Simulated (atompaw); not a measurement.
**beryllium PAW (atompaw): all-electron and pseudo phase curves**

* Element: Be
* Generator: atompaw 4.2.0.5
* Type: PAW
* Functional: PBE
* Relativity: scalar-relativistic
* Frozen core: [He]
* Valence charge: 2
* Reference configuration: 2s1 2p0 (charge +1)
* Partial waves: 2s (bound): rc 3.00 bohr; 2s channel at 1.8 Ry: rc 3.00 bohr; 2p (bound, empty): rc 3.00 bohr; 2p channel at -0.4 Ry: rc 3.00 bohr
* Local potential: bessel scheme, radius 2.10 bohr
* Core correction: smooth core density matched at 2.05 bohr
* Augmentation charge: gaussian compensation charge, radius 2.35 bohr; PAW radius 3.00 bohr; waves and projectors: custom rrkj vanderbiltortho

The phase is arctan(r·u′/u) with u = r·R(r), unwrapped; energies in Ry, scanned from -3 to 5 Ry. A pole is an energy at which the radial function vanishes at the test radius. The pseudo phase is shifted by a multiple of π to meet the all-electron one at the reference energy, and phase errors are pseudo minus all-electron; the curves can meet again beyond the range given. Levels narrower than the energy grid can be missing from the lists of poles.

Question: For each channel, where are the poles, and over which energies does the pseudopotential scatter like the atom?

Answer:

```csv
channel,radius (bohr),reference energy (Ry),"poles, all-electron","poles, pseudo",unbroken range about the reference energy with phases within 0.05 rad,phase error 1 Ry above the reference energy (rad)
s,3.01,-1.01,"-0.49, 3.90","-0.49, 3.61",below 4.1,-0.005
p,3.01,-0.72,"-0.24, 3.31","-0.24, 3.49",below 0.8,+0.003
```

Phases in the s channel:

```
E (Ry)  all-electron  pseudo
 -3.00         1.327   1.325
 -2.76         1.308   1.306
 -2.52         1.284   1.281
 -2.28         1.251   1.248
 -2.04         1.203   1.199
 -1.80         1.124   1.119
 -1.56         0.965   0.959
 -1.32         0.509   0.502
 -1.08        -0.705  -0.706
 -0.84        -1.316  -1.317
 -0.60        -1.517  -1.519
 -0.36        -1.620  -1.623
 -0.12        -1.692  -1.696
  0.12        -1.756  -1.761
  0.36        -1.823  -1.830
  0.60        -1.909  -1.918
  0.84        -2.038  -2.049
  1.08        -2.269  -2.283
  1.32        -2.756  -2.771
  1.56        -3.539  -3.543
  1.80        -4.066  -4.066
  2.04        -4.313  -4.314
  2.28        -4.442  -4.446
  2.52        -4.522  -4.528
  2.76        -4.576  -4.585
  3.00        -4.616  -4.628
  3.24        -4.648  -4.664
  3.48        -4.674  -4.696
  3.72        -4.697  -4.726
  3.96        -4.717  -4.756
  4.20        -4.737  -4.791
  4.44        -4.756  -4.835
  4.68        -4.775  -4.899
  4.92        -4.795  -5.015
```

The atompaw run behind this took 0.29 s (wall time) on one thread (processor not recorded).
